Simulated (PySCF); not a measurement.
Compound: C₅H₁₁Al.
Structure used (PBE0-D3(BJ)/def2-SVP), in Å, numbered top down from 1:
```xyz
17
C5H11Al angstrom
C      2.689    0.019    1.124
Al     0.879   -0.007    0.378
C      0.147   -0.783   -1.281
C     -1.226   -0.089   -1.343
C     -1.824    0.078    0.065
C     -0.822    0.761    1.015
H      2.694    0.173    2.215
H      3.248   -0.905    0.904
H      3.269    0.850    0.683
H      0.723   -0.679   -2.214
H      0.011   -1.873   -1.132
H     -1.106    0.916   -1.789
H     -1.937   -0.624   -1.997
H     -2.785    0.619    0.007
H     -2.069   -0.927    0.457
H     -0.818    1.855    0.837
H     -1.085    0.633    2.077
```

A calculation gives these core lines: C 1s: 289.16 (area 2), 289.60 (area 1), 290.11 (area 2) eV; Al 1s: 1565.84 eV.

Method: delta-SCF UKS SCAN, pcX-2 on the ionised atom, pcseg-1 elsewhere, spin-free X2C (PySCF). One conformer (not necessarily the lowest) at the PBE0-D3(BJ)/def2-SVP geometry, without solvent, vibrations or thermal averaging.

(1) Order the carbon atoms by C 1s binding energy.

## Answers

(1) 289.16 eV: C3/C6 (ring CH2 carbon); 289.60 eV: C1 (methyl carbon); 290.11 eV: C4/C5 (ring CH2 carbon). The listed C 1s values span 0.95 eV, from C3/C6 (bonded to C, 2 H and Al) to C4/C5 (bonded to 2 C and 2 H). Summing the Pauling electronegativity differences to the bonded atoms, each weighted by its formal bond order, gives -1.64 for the lowest site and -0.70 for the highest; no listed site has a larger sum than the highest. The smallest sum, -1.99, belongs to C1, 0.44 eV above the lowest.

Bonded neighbours of each site: C1: 3 H and Al; Al2: 3 C; C3/C6: C, 2 H and Al; C4/C5: 2 C and 2 H.

Problem. Express the binding energy of Al 1s of Al2 in atomic units and per mole.

Solution. 1565.84 eV = 57.5436 Eh = 151081 kJ/mol.

Topologically equivalent atoms share the value of their first member; where this conformer doesn't relate them by symmetry, their own values could differ.

The run took 2.3 min of wall time on one thread of an Intel Xeon at 2.50 GHz, no GPU, on a shared host, and the process peaked at 0.62 GiB of memory.
